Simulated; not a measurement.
Pd II, configuration [Kr] 4d9.

Method: scalar-relativistic Kohn-Sham, SCAN, spin-polarised, spherical densities, finite nucleus; open shells are filled with parallel spins first (spin-orbit coupling, left out, can overturn this in heavy ions); meta-GGA in the generalised Kohn-Sham scheme; Fermi nuclear charge, rms radius 4.5318 fm; computed with a radial shooting solver on a logarithmic mesh with Libxc functionals.

Energy parts (eV):
total: -137323.091
kinetic: 142439.994
electron-nucleus: -331327.865
Hartree: 55496.354
exchange-correlation: -3931.574

Orbitals (lengths in bohr, moments of r in powers of bohr; r(max) is where P^2 peaks; r(90%) holds 90 % of the orbital's charge):
| orbital | occ. | eigenvalue (eV) | <1/r> | r(max) | <r^2> | r(90%) |
|---|---|---|---|---|---|---|
| 1s up | 1 | -24225.27 | 48.23 | 0.02066 | 0.001372 | 0.0571 |
| 1s down | 1 | -24225.27 | 48.23 | 0.02066 | 0.001372 | 0.0571 |
| 2s up | 1 | -3561.485 | 10.96 | 0.1167 | 0.02254 | 0.214 |
| 2s down | 1 | -3561.300 | 10.96 | 0.1167 | 0.02254 | 0.214 |
| 2p up | 3 | -3190.744 | 10.58 | 0.09344 | 0.01778 | 0.196 |
| 2p down | 3 | -3190.595 | 10.58 | 0.09344 | 0.01777 | 0.196 |
| 3s up | 1 | -657.4402 | 3.839 | 0.3412 | 0.1638 | 0.557 |
| 3s down | 1 | -657.3677 | 3.839 | 0.3412 | 0.1638 | 0.557 |
| 3p up | 3 | -534.4403 | 3.651 | 0.3347 | 0.1661 | 0.569 |
| 3p down | 3 | -534.3407 | 3.651 | 0.3348 | 0.1661 | 0.569 |
| 3d up | 5 | -340.0472 | 3.418 | 0.2829 | 0.1526 | 0.566 |
| 3d down | 5 | -339.8642 | 3.418 | 0.2830 | 0.1526 | 0.566 |
| 4s up | 1 | -99.7503 | 1.444 | 0.8545 | 1.020 | 1.38 |
| 4s down | 1 | -98.8460 | 1.446 | 0.8536 | 1.018 | 1.38 |
| 4p up | 3 | -64.6148 | 1.296 | 0.9122 | 1.245 | 1.54 |
| 4p down | 3 | -63.6692 | 1.297 | 0.9111 | 1.245 | 1.54 |
| 4d up | 5 | -15.1249 | 0.9357 | 1.085 | 2.552 | 2.33 |
| 4d down | 4 | -14.2553 | 0.9297 | 1.085 | 2.616 | 2.36 |

The highest occupied level is 4d down at -14.255 eV. For comparison, the ionisation energy in NIST's Atomic Spectra Database is 19.4 eV (semi-empirical). In exact Kohn-Sham theory the highest level is minus the ionisation energy, but local and semilocal functionals leave it too shallow, through self-interaction and a potential that decays too fast; potentials with the right tail come closer. The electron density at the nucleus is 1.359e+05 e/bohr^3 (large components only). Spin moment in Bohr magnetons: 1.

Timing: the calculation behind this needed 0.2 s of wall time on one thread (processor not recorded).
